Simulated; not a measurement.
Results of a calculation; reference values are marked as such.
Ionisation of the thorium ion Th+, [Rn] 6d1 7s2, to [Rn] 5f1 6d1 as the strength of local exchange is varied. Code: a radial shooting solver on a logarithmic mesh with Libxc functionals. Model: scalar-relativistic Kohn-Sham, Slater X-alpha exchange (alpha = 2/3 is LDA exchange), no correlation, spin-polarised, spherical densities, point nucleus; open shells are filled with parallel spins first (spin-orbit coupling, left out, can overturn this in heavy ions).

alpha  E(Th+) (hartree)  exchange (hartree)  IE (eV)  -e of the level emptied (eV)  <r> of it (bohr)
0.586       -26372.1480           -377.6050   11.957                    8.533 (7s)             3.856
0.617       -26392.2834           -397.8796   11.772                    8.713 (7s)             3.831
0.644       -26409.8330           -415.5625   11.604                    8.872 (7s)             3.810
0.667       -26424.7918           -430.6438   11.457                    9.008 (7s)             3.792
0.669       -26426.0929           -431.9560   11.444                    9.020 (7s)             3.790
0.754       -26481.4504           -487.8395   10.868                    9.534 (7s)             3.725
0.882       -26565.0272           -572.4188    9.908                   10.337 (7s)             3.630
0.922       -26591.1980           -598.9547    9.586                   10.595 (7s)             3.602

NIST Atomic Spectra Database: 12.1 +/- 0.2 eV (measured). The central value is not met in this range of alpha. Open shells are spherical and high-spin; term and fine-structure splittings are not resolved. Spin-orbit splitting is averaged out at the scalar-relativistic level.

Time and hardware: 16 timed runs behind this took 0.44 to 0.47 s of wall time each (median 0.45 s), on one thread (processor not recorded).
